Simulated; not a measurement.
mer-MoCl3(NCMe)3 (C6H9Cl3MoN3). Total charge 0; quartet. Geometry PBE-D4/def2-SVP, basis def2-TZVP.

| run | HOMO (eV) | LUMO (eV) |
| --- | --- | --- |
| A | -4.92 | -2.16 |
| B | -7.09 | -0.10 |
| C | -3.93 | -2.92 |
| D | -3.62 | -3.24 |

In the def2 sets Mo takes a core potential; there is no spin–orbit coupling. Single mean-field runs in def2-TZVP are fitted with def2-universal-jkfit.

HOMO and LUMO are taken over both spins.

Problem. The runs used PBE, PBE0, r2SCAN, ωB97M-V. Estimate which is which.

Solution. A PBE0 (25 % exact exchange); B ωB97M-V (range-separated); C r2SCAN (0 % exact exchange); D PBE (0 % exact exchange). Exact exchange lowers occupied and raises empty levels; among semilocal functionals meta-GGAs tend to open the gap a little, and such runs are hard to tell apart. The gap grows from 0.38 eV (PBE) to 6.98 eV (ωB97M-V).

Run times: 4 timed runs behind this (inputs of 22 atoms) took 8.5 to 22 s of wall time each, on one NVIDIA H100 GPU, with 2 threads of AMD EPYC 7R13. The hosts and some GPUs were shared, and the program was a development build.
